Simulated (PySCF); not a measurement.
**Working out the ionisation energy of Xe**

Xe [Xe] (1S) → Xe⁺ [Kr] 4d10 5s2 5p5 (2P). Calculation: PySCF 2.14, in aug-cc-pwCVTZ-PP with ECP28MDF; scalar relativity through the core potential. Frozen: 4s2 4p6 4d10. Energies in hartree (1 hartree = 27.21139 eV):

```csv
part,Xe (lower),Xe⁺ (upper)
UHF,-328.298670,-327.878122
CCSD correlation,-0.170799,-0.143364
(T),-0.006062,-0.004315
```

Q: What does Hartree-Fock give?

A: (-327.878122) − (-328.298670) = 0.420548 hartree = 11.444 eV.

Q: What do CCSD and CCSD(T) give?

A: The CCSD correlation energies differ by 0.027435 hartree = 0.747 eV and the triples by 0.001747 hartree = 0.048 eV, so CCSD gives 12.191 eV and CCSD(T) 12.239 eV.

Measured between the centres of the two terms (NIST): 12.565 eV, so CCSD(T) (valence) is off by -0.326 eV.

What remains against the reference includes basis incompleteness, the frozen core and higher excitations.
